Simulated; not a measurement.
Reaction (homolysis of the Cl–Ge bond): `[CH3][GeH]([Cl])[Cl]` → Cl• + `[CH3][GeH][Cl]`•

Gas-phase electronic energies from the program, PBE0-D4/def2-TZVP geometries. CBS: MP2 limit from def2 TZ/QZ plus the TZ coupled-cluster correction, frozen cores. This one scheme is used for every species, atoms too. DFT in def2-TZVPP. Open shells (•) are unrestricted, without spin–orbit coupling. Spin–orbit coupling would lower the free atoms: a little for Cl. For Ge outer-core shells are correlated without core-valence functions, so the limit isn't a true one: a few kJ/mol of doubt a bond, and 10 to 20 or more in all where bonds break to atoms. Scalar relativity is left out up to krypton.

`[CH3][GeH]([Cl])[Cl]`:

Z-matrix (Å, degrees):
```
C
Ge 1 1.931
H 1 1.090 2 109.6
H 1 1.091 2 109.6 3 120.4
H 1 1.090 2 109.1 3 -119.8
Cl 2 2.149 1 108.8 3 178.1
Cl 2 2.149 1 108.8 3 61.4
H 2 1.532 1 117.0 3 -60.2
```

`[CH3][GeH][Cl]`•:

```xyz
7

C     0.191   -0.804    0.366
Ge   -0.363    0.577   -0.905
Cl    1.047    2.214   -0.719
H     0.189   -0.374    1.371
H     1.194   -1.152    0.125
H    -0.506   -1.642    0.327
H    -1.752    1.180   -0.564
```

CCSD(T)/CBS gives +430.1 kJ/mol.

Question: Another level gave +396.6 kJ/mol. Which?
A. BLYP-D4/def2-TZVPP
B. CAM-B3LYP-D4/def2-TZVPP
C. BLYP/def2-TZVPP
D. CCSD(T)/def2-TZVPP

Answer: A. BLYP-D4 396.6, CAM-B3LYP-D4 408.9, CCSD(T)/def2-TZVPP 415.9, BLYP 382.9 kJ/mol.

Largest T1 diagnostic among the species: 0.012.

The D4 term adds +10.8 kJ/mol with B3LYP and +5.8 kJ/mol with PBE0; it sums over pairs of atoms, weighted by their polarisabilities, and B3LYP, whose exchange is more repulsive, gets the larger term. Leaving LDA and LC-ωPBE aside and taking each functional with its dispersion term where it has one, the values, not all of them listed here, spread over 34.5 kJ/mol, from BLYP-D4 to B97M-V. LDA lies +62.3 kJ/mol from PBE without D4, its usual overbinding. In def2-TZVPP, CCSD(T) changes the Hartree–Fock value by +101.7 kJ/mol (the triples alone add +10.0 kJ/mol) and MP2 changes it by +124.1 kJ/mol; breaking electron pairs costs correlation energy, which Hartree–Fock lacks.

B3LYP here is the variant with VWN-RPA as its local correlation; programs differ in this.

CCSD(T)/CBS has its own doubt, a few kJ/mol and more with outer-core shells, so smaller differences from it don't rank the levels.

Wall-clock times of runs on species here (7 to 8 atoms): BLYP-D4/def2-TZVPP single point (2 runs), 0.65 to 2 s each; PBE0-D4/def2-TZVPP single point (2 runs), 1.1 to 3.2 s each; B3LYP-D4/def2-TZVPP single point (2 runs), 1.6 to 3.6 s each; B97M-V/def2-TZVPP single point (2 runs), 2.4 to 8.5 s each; PBE0-D4/def2-TZVP vibrational analysis (2 runs), 40 to 66 s each; CCSD(T)/def2-TZVPP single point (2 runs), 30 s to 2.4 min each. They ran on 4 threads of AMD EPYC 9R45 (where recorded). Some hosts were shared with other jobs. The program was a development build.
